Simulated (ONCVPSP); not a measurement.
## Logarithmic derivatives: Am (Z = 95), ONCV

```
Element                 : americium (Am)
Generator               : ONCVPSP 4.0.1
Type                    : optimised norm-conserving Vanderbilt (ONCV)
Functional              : PW91
Relativity              : scalar-relativistic
Frozen core             : [Xe] 4f14 5d10 5f6
Valence charge          : 11
Reference configuration : 6s2 6p6 6d1 7s1 7p1
Partial waves           : 6s+7s: rc 2.20 bohr, ncon 4, nbas 9, qcut 4.7 1/bohr, 2 projectors; 6p+7p: rc 2.40 bohr, ncon 4, nbas 8, qcut 6.1 1/bohr, 2 projectors; 6d: rc 2.20 bohr, ncon 4, nbas 9, qcut 4.7 1/bohr, local
Local potential         : the d channel
Core correction         : polynomial model core, fcfact 0.25
```

The phase is arctan(r·R′/R) of the radial function R(r), unwrapped; energies in Ha, scanned from -4 to 5 Ha. A pole is an energy at which the radial function vanishes at the test radius. The pseudo phase is shifted by a multiple of π to meet the all-electron one at the reference energy, and phase errors are pseudo minus all-electron; the curves can meet again beyond the range given. Levels narrower than the energy grid can be missing from the lists of poles.

Problem. For each channel, where are the poles, and over which energies does the pseudopotential scatter like the atom?

Solution.

| channel | radius (bohr) | reference energy (Ha) | poles, all-electron | poles, pseudo | unbroken range about the reference energy with phases within 0.05 rad | phase error 1 Ha above the reference energy (rad) |
| --- | --- | --- | --- | --- | --- | --- |
| s | 2.23 | -0.20 | -1.80, 3.83 | -1.80, 3.47 | below 4.1 | -0.009 |
| p | 2.44 | -0.07 | -0.62, 4.07 | -0.62, 3.92 | the whole range | -0.002 |
| d | 2.23 | -0.12 | 1.46 | 1.36 | below 2.2 | -0.008 |

Phases in the s channel:

| E (Ha) | all-electron | pseudo |
| --- | --- | --- |
| -3.98 | 1.322 | 1.322 |
| -3.74 | 1.302 | 1.302 |
| -3.50 | 1.277 | 1.276 |
| -3.26 | 1.240 | 1.240 |
| -3.02 | 1.184 | 1.183 |
| -2.78 | 1.078 | 1.077 |
| -2.54 | 0.797 | 0.796 |
| -2.30 | -0.386 | -0.387 |
| -2.06 | -1.329 | -1.329 |
| -1.82 | -1.560 | -1.560 |
| -1.58 | -1.664 | -1.664 |
| -1.34 | -1.732 | -1.732 |
| -1.10 | -1.790 | -1.790 |
| -0.86 | -1.849 | -1.849 |
| -0.62 | -1.917 | -1.917 |
| -0.38 | -2.006 | -2.006 |
| -0.14 | -2.136 | -2.136 |
| 0.10 | -2.348 | -2.348 |
| 0.34 | -2.718 | -2.720 |
| 0.58 | -3.278 | -3.285 |
| 0.82 | -3.795 | -3.804 |
| 1.06 | -4.109 | -4.118 |
| 1.30 | -4.288 | -4.297 |
| 1.54 | -4.399 | -4.408 |
| 1.78 | -4.473 | -4.482 |
| 2.02 | -4.527 | -4.537 |
| 2.26 | -4.567 | -4.578 |
| 2.50 | -4.600 | -4.612 |
| 2.74 | -4.626 | -4.641 |
| 2.98 | -4.649 | -4.666 |
| 3.22 | -4.669 | -4.689 |
| 3.46 | -4.687 | -4.711 |
| 3.70 | -4.704 | -4.734 |
| 3.94 | -4.719 | -4.759 |
| 4.18 | -4.735 | -4.788 |
| 4.42 | -4.750 | -4.825 |
| 4.66 | -4.766 | -4.879 |
| 4.90 | -4.783 | -4.974 |

Time and hardware: the ONCVPSP run behind this took 7 s (wall time) on one thread (processor not recorded).
